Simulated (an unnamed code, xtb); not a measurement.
One start relaxed at several levels (xtb for GFN2-xTB, else the unnamed code in def2-TZVP; the unnamed code runs restricted): GeCl4 (intended: SMILES [Cl][Ge]([Cl])([Cl])[Cl]), every atom displaced at random, sigma 0.10 A.

```xyz
5

Cl     1.1197    -1.8386    -0.4267
Ge     0.0267    -0.0865    -0.0390
Cl     0.2309     1.6036    -1.4677
Cl    -1.8771    -0.3691    -0.0789
Cl     0.4997     0.6907     2.0122
```
Charge 0, spin multiplicity 1.

Bonds are judged by distance (1.2 times the sum of covalent radii, 1.32 for bridging hydrogen, 1.5 where pieces are held stiffly; atoms across a flat four-ring of two O, N, S or halogen bridges, and doubly bridged s-block atoms, are not joined).

| level | first stationary point | lowering from it (kcal/mol) | final structure | point group | Cl–Ge bonds (Å) | lowest mode (cm⁻¹) | rough cost (core-s, shared machine) |
|---|---|---|---|---|---|---|---|
| GFN2-xTB | minimum | 0.0 | same bonds | Td | 2.127 | 102 | - |
| PBE | minimum | 0.0 | same bonds | Td | 2.140 | 116 | 100 |
| PBE0 | minimum | 0.0 | same bonds | Td | 2.117 | 123 | 400 |
